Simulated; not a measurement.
`O[SiH2]SC[SiH3]` → `O[SiH]` + `[SiH3]CS`  (silylene formation by 1,1-elimination)

Calculated with an electronic-structure code (gas phase, PBE0-D4/def2-TZVP geometries, no zero-point term in ΔE). CBS: MP2 limit from def2 TZ/QZ plus the TZ coupled-cluster correction, frozen cores. This one scheme is used for every species. DFT in def2-TZVPP. B3LYP here is the variant with VWN-RPA as its local correlation; programs differ in this. One conformer a species, not always the lowest.

`O[SiH2]SC[SiH3]`:

Z-matrix (Å, degrees):
```
Si
S 1 2.138
O 1 1.642 2 108.9
H 1 1.490 2 105.6 3 122.3
H 1 1.479 2 114.2 3 -116.2
C 2 1.827 1 101.0 3 -142.3
H 3 0.959 1 116.7 2 47.4
Si 6 1.878 2 110.5 1 -74.5
H 6 1.092 2 105.7 1 165.5
H 6 1.092 2 110.1 1 49.7
H 8 1.487 6 108.6 2 59.6
H 8 1.490 6 110.9 2 179.3
H 8 1.484 6 109.5 2 -59.6
```

`O[SiH]`:

Cartesian coordinates in Å:
```
O 0.257 0.547 0.489
Si -0.161 -0.409 -0.799
H 0.710 1.359 0.245
H -0.806 -1.496 0.065
```

`[SiH3]CS`:

```xyz
9

Si   -0.234   -0.979   -0.391
C     0.026    0.458    0.789
S     0.048    2.043   -0.092
H    -1.551   -0.847   -1.062
H    -0.177   -2.276    0.339
H     0.844   -0.959   -1.416
H    -0.822    0.521    1.475
H     0.926    0.339    1.395
H     0.940    1.700   -1.036
```

CCSD(T)/CBS gives +247.9 kJ/mol.

Task: Another level gave +239.3 kJ/mol. Which?
A. B3LYP/def2-TZVPP
B. PBE0-D4/def2-TZVPP
C. HF/def2-TZVPP
D. ωB97M-V/def2-TZVPP

Result: D. ωB97M-V 239.3, PBE0-D4 257.5, B3LYP 220.0, HF/def2-TZVPP 231.1 kJ/mol.

Largest T1 diagnostic among the species: 0.016.

In def2-TZVPP, CCSD(T) changes the Hartree–Fock value by +7.7 kJ/mol (the triples alone add +3.6 kJ/mol) and MP2 changes it by +28.5 kJ/mol. From PBE to PBE0 (25 % exact exchange), in def2-TZVPP and without D4, ΔE moves by +15.1 kJ/mol.

CCSD(T)/CBS has its own doubt, a few kJ/mol and more with outer-core shells, so smaller differences from it don't rank the levels.

Wall times of runs on species here (4 to 13 atoms): PBE0-D4/def2-TZVPP single point (3 runs), 0.3 to 6 s each; B97M-V/def2-TZVPP single point (2 runs), 1.1 to 12 s each; wB97M-V/def2-TZVPP single point (3 runs), 1.2 to 21 s each; PBE0-D4/def2-TZVP relaxation (3 runs), 2.1 to 62 s each; CCSD(T)/def2-TZVPP single point (3 runs), 1 s to 6.6 min each; PBE0-D4/def2-TZVP vibrational analysis (2 runs), 6 to 99 s each. They ran on 2 to 4 threads of Arm Neoverse V1 or Arm Neoverse V2. The hosts were shared, so the times are rough. The program was a development build.
